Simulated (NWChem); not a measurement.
```csv
,SMILES,formula,geometry optimised at
A,[BeH][O][SiH3],BeSiH4O,B3LYP/6-31G* (spherical d)
B,C[S][Be][OH],CH4BeOS,B3LYP/6-31G* (spherical d)
C,[Cl][Bi]([Cl])[TeH],BiHTeCl2,PBE0/def2-SVP
D,Br[Te]Br,TeBr2,PBE0/def2-SVP
```

**Question.** Rank by dipole moment, lowest first, as NWChem gives it at B3PW91/def2-SVP; def2 core potentials past Kr. Flexible species stand in one conformer each, which need not be the lowest.

**Answer.** A (0.60 D), D (1.68 D), B (2.12 D), C (3.80 D)
